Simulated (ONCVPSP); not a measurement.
# Pseudopotentials across the periodic table

Generated with ld1.x 7.5 (TM, RRKJ, ultrasoft, PAW), atompaw 4.2 or ONCVPSP 4.0.1. The cutoff is in Ry: for ld1.x and atompaw files where the sum of valence levels is converged to 10 mRy in a Bessel basis, for ONCV files where the hardest occupied wave has 1 mHa per electron of residual kinetic energy. The error is the largest all-electron minus pseudo excitation energy over each file’s own test configurations (ionisations up to +4, promotions, holes and added fractions of an electron), all of which were solved. The labels leave out finer settings (local radius, basis sizes, second energies), which also bear on the numbers. Spin-polarised tests are not counted. The rows are a selection from randomly drawn settings: files with unsolved tests, undetermined cutoffs or missed reference levels are left out.

A true bound ghost makes a file unfit for plane-wave use even where its test errors are small: the radial tests pick states by their node count and pass the ghost by.

| element | potential | cutoff (Ry) | largest error (meV) | bound ghosts |
| --- | --- | --- | --- | --- |
| K | ONCV, PBE, non-relativistic, rc 1.80/1.85/1.60 (spd), local smoothed, core correction no, reference 3s2 3p6 4s1, qcut 8.1/7/7.1, projectors 2/2/2 | 36 | -16 | none |
| Ti | ONCV, PBE, scalar-relativistic, rc 1.85/1.40/1.95/1.75 (spdf), local smoothed, core correction yes, reference 3s2 3p6 3d2 4s2, qcut 5.1/11.6/9.1/7.1, projectors 2/2/2/2 | 55 | +59 | none |
| Ce | ONCV, PBE, non-relativistic, rc 2.70/2.20/3.95/1.55 (spdf), local smoothed, core correction yes, reference 4f1 5s2 5p6 5d1 6s2, qcut 5/5.9/4.1/10, projectors 2/2/1/2 | 92 | -36 | s |
| Pt | ONCV, LDA (Perdew-Zunger), scalar-relativistic, rc 2.45/2.20/2.15/2.15 (spdf), local d, core correction no, reference 5d9 6s1, qcut 2.2/4.2/4.6/6, projectors 3/3/0/2 | 54 | -198 | s, p |
| Po | ONCV, PBEsol, scalar-relativistic, rc 1.60/2.10/1.90 (spd), local s, core correction no, reference 5d10 6s2 6p3.5, qcut 3.2/4.1/8.2, projectors 0/2/3 | 50 | -131 | none |
| Fr | ONCV, PBEsol, scalar-relativistic, rc 3.35/3.40/3.05 (spd), local smoothed, core correction yes, reference 6s2 6p6 7s1, qcut 4.3/4.7/3, projectors 3/2/1 | 9 | -31 | none |
| Pu | ONCV, LDA (Perdew-Zunger), scalar-relativistic, rc 2.00/2.00/3.65/1.45 (spdf), local smoothed, core correction yes, reference 5f5 6s2 6p6 6d1 7s2, qcut 6.2/4/3.6/10.8, projectors 2/2/2/2 | 96 | -110 | s, p |

Problem. Fill in the row for Ni: ONCV, PBEsol, scalar-relativistic, rc 1.25/0.95/0.85 (spd), local smoothed, core correction no, reference 3s2 3p6 3d8 4s2, qcut 8.4/12.1/18.3, projectors 2/2/1.

Solution. cutoff 251 Ry, largest error -7.0 meV, bound ghosts: none.

Problem. Fill in the row for Ag: ONCV, PBEsol, scalar-relativistic, rc 1.75/1.65/1.20 (spd), local smoothed, core correction yes, reference 4s2 4p6 4d10 5s0.5, qcut 8.5/7.4/9.2, projectors 3/3/2.

Solution. cutoff 69 Ry, largest error -2.4 meV, bound ghosts: none.

Timing: 9 timed runs behind this took 3.1 to 5.5 s of wall time each (median 4.4 s), on one thread (processor not recorded).
